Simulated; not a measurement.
Values are calculated unless marked as measured or tabulated.
Polarisability of the argon ion Ar7+, [Ne] 3s1, at imaginary frequency. Code: a radial shooting solver on a logarithmic mesh with Libxc functionals. Model: scalar-relativistic Kohn-Sham, LB94 model potential, spin-unpolarised, spherical densities, finite nucleus; Fermi nuclear charge, rms radius 3.4274 fm. Response by self-consistent Sternheimer equations with the Hartree and adiabatic LDA kernel, the relativistic mass of each level held fixed and spin-orbit coupling left out.

w (hartree)  alpha1(iw) (bohr^3)  alpha2(iw) (bohr^5)
0.00266                    1.153               0.7229
0.0143                     1.153               0.7228
0.0360                     1.150               0.7225
0.0697                     1.142               0.7215
0.118                      1.122               0.7189
0.186                      1.080               0.7132
0.280                     0.9998               0.7012
0.413                     0.8671               0.6776
0.605                     0.6812               0.6331
0.892                     0.4720               0.5553
1.35                      0.2882               0.4364
2.12                      0.1606               0.2901
3.59                     0.08639               0.1539
6.94                     0.04520              0.05964
17.5                     0.01659              0.01368

Static values: alpha1 = 1.153 bohr^3 (0.1709 angstrom^3; uncoupled 1.462), alpha2 = 0.7229 bohr^5, alpha3 = 0.8446 bohr^7. C6 = 0.7708, C8 = 3.404, triple-dipole C9 = 0.6331 atomic units. One-pole (London) frequency 4 C6 / (3 alpha1^2) = 0.773 hartree, against 5.339 for minus the highest occupied eigenvalue.

Timing: the calculation behind this needed 0.14 s (wall time) on one thread (processor not recorded).
